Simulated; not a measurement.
Q: All-electron calculation, Dirac Kohn-Sham, PBE, spin-unpolarised, spherical densities, finite nucleus; open shells are shared between the two j in proportion to 2j + 1; Fermi nuclear charge, rms radius of each element as measured or else 0.836 A^(1/3) + 0.57 fm. Program: a radial shooting solver on a logarithmic mesh with Libxc functionals. Each species is in its NIST ground configuration. Rank Os+, Re+, Bi+, Ta+, Po+, At+, Ir+, Tl+, Hg+, Rn+, Hf+, Pt+, Au+, Pb+, W+ by Delta-SCF ionisation energy (eV), largest first.

A: Au+ 21.229, Tl+ 20.775, Rn+ 20.655, Pt+ 19.982, Hg+ 18.974, At+ 18.938, Ir+ 17.467, Po+ 17.200, Os+ 16.913, Re+ 16.320, W+ 15.677, Hf+ 15.653, Bi+ 15.428, Ta+ 14.970, Pb+ 13.608.

Time and hardware: 30 timed runs behind this took 0.2 to 0.24 s of wall time each (median 0.22 s), on one thread (processor not recorded).
